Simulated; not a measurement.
Reaction (substitution at a C–C bond): `CCC[SiH3]` + `[SiH3][AsH2]` → `[SiH3]C[AsH][SiH3]` + `CC`

Gas-phase electronic energies from the program, PBE0-D4/def2-TZVP geometries. CCSD(T)/CBS is the MP2 limit (def2-TZVPP, def2-QZVPP) plus CCSD(T) − MP2 in def2-TZVPP, frozen cores. This one scheme is used for every species. Functionals use def2-TZVPP. B3LYP here is the variant with VWN-RPA as its local correlation; programs differ in this. For As outer-core shells are correlated without core-valence functions, which leaves a few kJ/mol of doubt a bond. Scalar relativity is left out up to krypton. One conformer a species, not always the lowest.

```tsv
level	ΔE (kJ/mol)
PBE-D4	-17.5
r2SCAN-D4	-16.1
B3LYP-D4	-18.4
ωB97X-V	-13.7
PBE	-14.7
MP2/def2-TZVPP	-23.5
CCSD/def2-TZVPP	-16.6
CCSD/CBS(def2)	-16.3
```

(1) What does CCSD(T)/CBS give? (Best estimate.)

Largest T1 diagnostic among the species: 0.011.

Results:

(1) The calculation gave: -18.1 kJ/mol. The listed levels differ from it by 0.6, 2.0, -0.3, 4.4, 3.4, -5.4, 1.5, 1.8 kJ/mol.

The D4 term adds −4.7 kJ/mol with B3LYP and −2.6 kJ/mol with PBE0; it sums over pairs of atoms, weighted by their polarisabilities, and B3LYP, whose exchange is more repulsive, gets the larger term. In def2-TZVPP, CCSD(T) changes the Hartree–Fock value by −7.5 kJ/mol (the triples alone add −1.8 kJ/mol) and MP2 changes it by −12.5 kJ/mol.

CCSD(T)/CBS has its own doubt, a few kJ/mol and more with outer-core shells, so smaller differences from it don't rank the levels.

Wall times of runs on species here (7 to 14 atoms): PBE-D4/def2-TZVPP single point (4 runs), 0.75 to 3.9 s each on 2 to 4 threads; r2SCAN-D4/def2-TZVPP single point (4 runs), 1.1 to 7 s each on 2 to 4 threads; MP2/def2-QZVPP single point (3 runs), 6.5 to 43 s each on 4 threads; CCSD(T)/def2-QZVPP single point, 4.8 min on 2 threads. The processor was Arm Neoverse V1 (where recorded). Some hosts were shared, so the times are rough. The program was a development build.
